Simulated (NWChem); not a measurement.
```json
[
 {"": "A", "SMILES": "[La]([Br])([Br])[F]", "formula": "LaBr2F", "geometry optimised at": "PBE0/def2-SVP"},
 {"": "B", "SMILES": "[OH][GaH][Cl]", "formula": "GaH2OCl", "geometry optimised at": "PBE0/def2-SVP"},
 {"": "C", "SMILES": "[SiH3][Be][SeH]", "formula": "BeSiH4Se", "geometry optimised at": "PBE0/def2-SVP"},
 {"": "D", "SMILES": "[F][Cd][F]", "formula": "CdF2", "geometry optimised at": "PBE0/def2-SVP"}
]
```

Task: Rank by dipole moment, lowest first, as NWChem gives it at B3LYP/def2-TZVP; def2 core potentials past Kr. Flexible species stand in one conformer each, which need not be the lowest.

Result: D (0.00 D), C (0.58 D), A (1.07 D), B (2.99 D)
